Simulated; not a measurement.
A set of 12 reactions (ligand exchange), with CCSD(T)/CBS values in kJ/mol:

```csv
reaction,ΔE
`OBC(F)[SiH3]` + `[OH][Sn][O][SiH3]` → `[SiH3][O][Sn][O][SiH3]` + `OBCF`,-114.8
`C=C[CH2][Al]([F])[F]` + HCl → `[F][Al]([F])[Cl]` + `C=CC`,-151.8
`O[SiH]([SiH3])[AlH][Cl]` + CH₃SH → `C[S][AlH][Cl]` + `O[SiH2][SiH3]`,-108.1
`C/[C]([GaH2])=C\[S][AlH2]` + `[CH3][Al]([OH])[SeH]` → `[CH3][Al]([OH])[Se][GaH2]` + `C/C=C\[S][AlH2]`,-153.8
`BCCI` + `CC(N)=O` → `BNC(C)=O` + `CCI`,-118.9
`F/C=[CH]\[GeH2][F]` + H–F → `[F][GeH2][F]` + `C=CF`,-64.3
`[BH2][Al]([CH2]F)[O]C` + `[SiH3]S` → `BS[SiH3]` + `C[O][AlH][CH2]F`,-124.3
`NB(F)[SeH]` + H₂S → `NB(F)S` + H₂Se,-4.1
`[CH3][AlH][O][SiH](F)F` + `[SH][GeH3]` → `F[SiH](F)[S][GeH3]` + `[CH3][AlH][OH]`,79.5
`B[CH](O)[GeH3]` + `NB(O)F` → `NB(F)[O][GeH3]` + `BCO`,-39.0
`FCO[SiH2][SeH]` + `N[SiH3]` → `[SiH3]N[SiH2][SeH]` + `OCF`,26.3
`C/[C]([GaH2])=C\[S][AlH2]` + `B1CN1` → `[GaH2][N]1BC1` + `C/C=C\[S][AlH2]`,-69.3
```

Calculated with an electronic-structure code (gas phase, PBE0-D4/def2-TZVP geometries, no zero-point term in ΔE). CCSD(T)/CBS is the MP2 limit (def2-TZVPP, def2-QZVPP) plus CCSD(T) − MP2 in def2-TZVPP, frozen cores. This one scheme is used for every species. Double bonds are as drawn, so ΔE can hold a change between cis and trans. Functionals use def2-TZVPP. B3LYP here is the variant with VWN-RPA as its local correlation; programs differ in this. def2 core potentials past Kr. For Ga, Ge, I, Se, Sn outer-core shells are correlated without core-valence functions, which leaves a few kJ/mol of doubt a bond. Scalar relativity is left out up to krypton. Each species was taken in one conformer, which may not be the lowest. Close contacts that the SMILES don't draw, and that count in the energies: Ga···O 2.10 Å in `[CH3][Al]([OH])[Se][GaH2]`; O···B 1.68 Å in `BCO`.

Question: Give the mean, mean absolute and largest difference (level minus CCSD(T)/CBS, kJ/mol) for: r2SCAN-D4, PBE0-D4, ωB97M-V, B2PLYP, r2SCAN, PBE0, B3LYP, HF/def2-TZVPP, SCS-MP2/def2-TZVPP, HF/def2-QZVPP, SCS-MP2/def2-QZVPP, HF/CBS(def2), MP2/CBS(def2), CCSD/CBS(def2). (Best estimate.)

Answer: Computed: 
```tsv
level	mean	mean absolute	largest
r2SCAN-D4	-1.1	5.6	-11.7
PBE0-D4	1.6	5.9	10.3
ωB97M-V	-1.5	3.9	-8.7
B2PLYP	-2.3	4.3	-13.8
r2SCAN	-1.4	5.7	-13.0
PBE0	1.0	5.8	12.2
B3LYP	-0.5	5.2	-18.6
HF/def2-TZVPP	-8.3	15.9	29.0
SCS-MP2/def2-TZVPP	-4.1	5.3	-14.8
HF/def2-QZVPP	-8.5	16.7	31.7
SCS-MP2/def2-QZVPP	-3.8	4.8	-11.9
HF/CBS(def2)	-8.6	16.8	-32.1
MP2/CBS(def2)	-2.4	3.4	-10.1
CCSD/CBS(def2)	-0.4	2.3	5.2
```

The largest T1 diagnostic in the set is 0.016, for `[OH][Sn][O][SiH3]` (customary mark 0.02).

CCSD(T)/CBS is a level of theory with its own doubt, and the functionals carry their triple-zeta basis error, so these figures describe this set and don't rank the functionals.

Wall-clock times of runs on species here (2 to 14 atoms): PBE0-D4/def2-TZVPP single point (46 runs), 0.15 to 8 s each on 2 to 4 threads, plus one NVIDIA H100 GPU for 3 of the runs; wB97M-V/def2-TZVPP single point (46 runs), 0.55 to 27 s each on 2 to 4 threads, plus one NVIDIA H100 GPU for 3 of the runs; MP2/def2-QZVPP single point (37 runs), 4.3 to 45 s each on 2 to 4 threads, plus one NVIDIA H100 GPU for 3 of the runs; PBE0-D4/def2-TZVP vibrational analysis (33 runs), 1.2 s to 5.3 min each on 2 to 4 threads, plus one NVIDIA H100 GPU for 3 of the runs. They ran on various AMD EPYC, Arm Neoverse and Intel Xeon processors (where recorded). Some hosts and some GPUs were shared, so the times are rough. The program was a development build.
